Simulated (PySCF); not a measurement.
Isomers of C4H8Si, one GFN2-xTB conformer each. Single-point energies are computed at PBE0/pcSseg-1 (PySCF, gas phase, no added dispersion term), electronic only.

Problem. Rank them by PBE0/pcSseg-1 energy, lowest first (kcal/mol).
A. `[CH:1]#[C:2][SiH2:3][CH2:4][CH3:5]` with C2–Si3–C4–C5 59°
B. `[SiH3:1][CH2:2][C:3]1=[CH:4][CH2:5]1` with Si1–C2–C3–C4 -102°
C. `CC#C[SiH2]C`
D. `[SiH3:1][CH2:2][CH:3]1[CH:4]=[CH:5]1` with Si1–C2–C3–C4 83°
E. `C1=CC[SiH2]C1`

Solution. E (0.0), C (18.5), A (29.0), B (51.6), D (56.4).

As drawn, the highest has a three-membered ring, which the lowest lacks. GFN2-xTB itself gives, in the same order: 0.0, 21.0, 30.7, 39.1, 44.6. Both levels put the same isomer lowest; measured from each level's own lowest isomer, the values differ by up to 12.5 kcal/mol ([SiH3]CC1=CC1: 39.1 against 51.6).

Problem. Which frontier levels, dipoles and rotational constants go with these structures?

Solution. 
```
       SMILES  HOMO (eV, PBE0/pcSseg-1)  LUMO (eV)  dipole (D)      A, B, C (MHz)
C1=CC[SiH2]C1                     -7.04       0.76        0.08   6114, 4425, 2733
  CC#C[SiH2]C                     -7.55       0.42        1.18  11777, 1540, 1408
  C#C[SiH2]CC                     -8.03       0.10        0.63   5969, 2475, 1907
[SiH3]CC1=CC1                     -6.68       0.30        0.86   9796, 2084, 1981
[SiH3]CC1C=C1                     -7.28       0.01        0.94  11773, 2048, 1891
```

Cost: 5 timed runs behind this (PBE0/pcSseg-1 NMR shielding; inputs of 13 atoms) took 10 to 15 s of wall time each (median 11 s), on one thread of Arm Neoverse V2 (where recorded). Some hosts were shared with other jobs, which can slow a run.
